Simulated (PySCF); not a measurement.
Ionisation energy of Am⁷⁷⁺ by level of theory

Am⁷⁷⁺ [Ar] (1S) → Am⁷⁸⁺ [Ne] 3s2 3p5 (2P), as a difference of total energies. All numbers are calculated (PySCF 2.14, the spin-free X2C one-electron Hamiltonian (Gaussian nucleus), in an even-tempered Gaussian basis (16 s from 27 bohr⁻², ratio 2.5; 13 p from 36 bohr⁻², ratio 2.5; 4 d from 140 bohr⁻², ratio 2.7; 4 f from 210 bohr⁻², ratio 2.7)). Correlated levels: outer shells: 1s2 frozen; virtual orbitals above 40 to 60 times the deepest correlated orbital energy dropped. The calculations carry no spin-orbit coupling.

| method | ionisation energy (eV) |
| --- | --- |
| UHF | 10845.2 |
| MP2 (outer shells) | 10846.5 |
| SCS-MP2 (outer shells) | 10846.3 |
| CCSD (outer shells) | 10846.5 |
| CCSD(T) (outer shells) | 10846.5 |

A first-order spin-orbit estimate (lowest level to lowest level, LS coupling) adds -350.6 eV.

Breit and QED terms and the two-electron picture change are absent.

For comparison: 10490 ± 120 eV (theoretical estimate listed by NIST; NIST Atomic Spectra Database, ionization energies).
